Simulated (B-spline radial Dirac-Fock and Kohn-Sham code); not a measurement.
**X-ray scattering factor of Hs⁷⁵⁺**

System: the Hs⁷⁵⁺ ion, configuration [Ar] 3d10 4s2 4p3 (predicted ground configuration).

Input file task.json (cfg lists n, l and occupation; rrms is the nuclear radius in fm):

```json
{"items": [{
  "Z": 108,
  "q": 75,
  "cfg": [[1, 0, 2], [2, 0, 2], [2, 1, 6], [3, 0, 2], [3, 1, 6], [3, 2, 10], [4, 0, 2], [4, 1, 3]],
  "A": 269,
  "rrms": 5.9666,
  "do": ["scatter"],
  "s": [0.0, 0.08, 0.1, 0.12, 0.15, 0.18, 0.22, 0.27, 0.33, 0.41, 0.49, 0.6, 0.73, 0.89, 1.09, 1.32, 1.61, 1.96, 2.39, 2.91, 3.55, 4.32, 5.27],
  "pz": [0, 0.1, 0.14, 0.21, 0.3, 0.44, 0.64, 0.92, 1.3, 1.9, 2.8, 4.0, 5.8, 8.5, 12.0, 18.0, 26.0, 37.0, 54.0, 78.0, 110.0],
  "hv_scatter": [1000, 5000, 17479.3, 20000, 30000, 50000, 500000, 1000000]
}]}
```

Run with: `python xray_run.py task.json out`

Calculated with a B-spline atomic structure program, using Dirac-Fock orbitals of the configuration average with a finite nucleus. f₀ is the Fourier transform of the spherical electron density, S the Waller-Hartree incoherent function, and s = sin θ/λ. The electron scattering factor follows from the Mott-Bethe formula f_e = 0.023934 Å⁻¹·(Z − f₀)/s².

```csv
s (Å⁻¹),f₀,S,f_e (Å)
0,33.000,0.000,–
0.08,32.972,0.029,280.581
0.1,32.956,0.046,179.610
0.12,32.937,0.066,124.761
0.15,32.902,0.103,79.884
0.18,32.859,0.148,55.507
0.22,32.789,0.221,37.192
0.27,32.684,0.331,24.727
0.33,32.530,0.490,16.587
0.41,32.279,0.746,10.781
0.49,31.980,1.048,7.578
0.6,31.492,1.530,5.086
0.73,30.814,2.182,3.467
0.89,29.849,3.075,2.361
1.09,28.486,4.273,1.602
1.32,26.776,5.686,1.116
1.61,24.532,7.424,0.771
1.96,21.882,9.373,0.537
2.39,18.921,11.514,0.373
2.91,15.902,13.763,0.260
3.55,12.943,16.113,0.181
4.32,10.217,18.505,0.125
5.27,7.842,21.010,0.086
```

f₀ starts at the number of electrons, 33, and has fallen to half at s ≈ 2.81 Å⁻¹. The sum of ⟨r²⟩ over the electrons is 0.5940 bohr². For an ion f_e diverges as s goes to zero, because of the net charge.
